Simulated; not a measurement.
The numbers below are computed, except where a source is named.
Q: These are the eigenvalues of the occupied orbitals of an atom or ion with whole-number occupations (hartree). Level of theory: non-relativistic Kohn-Sham, r2SCAN, spin-polarised, spherical densities, point nucleus; meta-GGA in the generalised Kohn-Sham scheme (a radial shooting solver on a logarithmic mesh with Libxc functionals).

| orbital | eigenvalue |
|---|---|
| 1s up | -4493.542 |
| 1s down | -4493.534 |
| 2s up | -802.1151 |
| 2s down | -802.1102 |
| 2p up | -778.4867 |
| 2p down | -778.4791 |
| 3s up | -214.7554 |
| 3s down | -214.6444 |
| 3p up | -202.9856 |
| 3p down | -202.8835 |
| 3d up | -181.0119 |
| 3d down | -180.9387 |
| 4s up | -62.83174 |
| 4s down | -62.81186 |
| 4p up | -57.19223 |
| 4p down | -57.16581 |
| 4d up | -46.64975 |
| 4d down | -46.60826 |
| 4f up | -31.96664 |
| 4f down | -31.88740 |
| 5s up | -19.99518 |
| 5s down | -19.69223 |
| 5p up | -17.64037 |
| 5p down | -17.32928 |
| 5d up | -13.42074 |
| 5d down | -13.09454 |
| 5f up | -8.20474 |
| 6s up | -8.12151 |
| 6s down | -7.81742 |
| 6p up | -7.24528 |

Which element is it, and in what charge state? The configuration may be excited. Open shells, if any, are filled with parallel spins first.

A: Z = 101, mendelevium, charge +12: Md12+ in [Hg] 5f7 6p2. The list shows which subshells hold electrons but not how many an open one holds; the 1s level, -4493.5 hartree, gives Z - s = 94.8 by -(Z - s)^2/2, which with screening narrows Z to a few neighbours, and the depths of the outer levels then fix element, charge and occupations together.

Timing: the calculation behind this took 0.35 s of wall time on one thread (processor not recorded).
